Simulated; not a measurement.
The geometry has D2d symmetry (within 0.05 Å) and had no frequency check at the DFT level, so a distortion to lower symmetry isn't ruled out.

Cartesian coordinates (Å):
```xyz
65

Ga     0.0000     0.0000     0.0000
Si    -1.4535    -1.3025     1.4535
Si    -1.4535     1.3025    -1.4535
Si     1.4535    -1.3025    -1.4535
Si     1.4535     1.3025     1.4535
Si    -2.7469    -2.6562     0.0100
Si    -2.8192    -0.0249    -2.8192
Si    -2.8192     0.0249     2.8192
Si    -2.7469     2.6562    -0.0100
Si     0.0100    -2.6562    -2.7469
Si    -0.0100    -2.6562     2.7469
Si    -0.0100     2.6562    -2.7469
Si     0.0100     2.6562     2.7469
Si     2.7469    -2.6562    -0.0100
Si     2.8192     0.0249    -2.8192
Si     2.8192    -0.0249     2.8192
Si     2.7469     2.6562     0.0100
Si    -4.1315    -1.4655    -1.4885
Si    -4.1315     1.4655     1.4885
Si    -1.4549    -3.9846    -1.4549
Si    -1.4885    -1.4655    -4.1315
Si    -1.4885     1.4655     4.1315
Si    -1.4549     3.9846     1.4549
Si     1.4549    -3.9846     1.4549
Si     1.4885    -1.4655     4.1315
Si     1.4885     1.4655    -4.1315
Si     1.4549     3.9846    -1.4549
Si     4.1315    -1.4655     1.4885
Si     4.1315     1.4655    -1.4885
H     -3.6227    -3.5677     0.8433
H     -3.7048     0.8209    -3.7048
H     -3.7048    -0.8209     3.7048
H     -3.6227     3.5677    -0.8433
H      0.8433    -3.5677    -3.6227
H     -0.8433    -3.5677     3.6227
H     -0.8433     3.5677    -3.6227
H      0.8433     3.5677     3.6227
H      3.6227    -3.5677    -0.8433
H      3.7048    -0.8209    -3.7048
H      3.7048     0.8209     3.7048
H      3.6227     3.5677     0.8433
H     -4.7510    -2.4949    -2.4046
H     -5.2487    -0.7329    -0.7975
H     -5.2487     0.7329     0.7975
H     -4.7510     2.4949     2.4046
H     -2.4286    -4.6077    -2.4286
H     -0.7446    -5.1032    -0.7446
H     -2.4046    -2.4949    -4.7510
H     -0.7975    -0.7329    -5.2487
H     -2.4046     2.4949     4.7510
H     -0.7975     0.7329     5.2487
H     -2.4286     4.6077     2.4286
H     -0.7446     5.1032     0.7446
H      0.7446    -5.1032     0.7446
H      2.4286    -4.6077     2.4286
H      0.7975    -0.7329     5.2487
H      2.4046    -2.4949     4.7510
H      0.7975     0.7329    -5.2487
H      2.4046     2.4949    -4.7510
H      0.7446     5.1032    -0.7446
H      2.4286     4.6077    -2.4286
H      4.7510    -2.4949     2.4046
H      5.2487    -0.7329     0.7975
H      5.2487     0.7329    -0.7975
H      4.7510     2.4949    -2.4046
```
Charge 0, spin multiplicity 2.

What is the computed total energy, dipole moment, vertical electron affinity (Delta-SCF) and highest occupied spin orbital (unnamed code with PBE-D3(BJ)/def2-SVP)?


| Item | Value |
|---|---|
| total energy | -10045.5621 Ha |
| dipole moment | 0.00 D |
| vertical electron affinity (Delta-SCF) | 3.99 eV |
| highest occupied spin orbital | -5.70 eV |
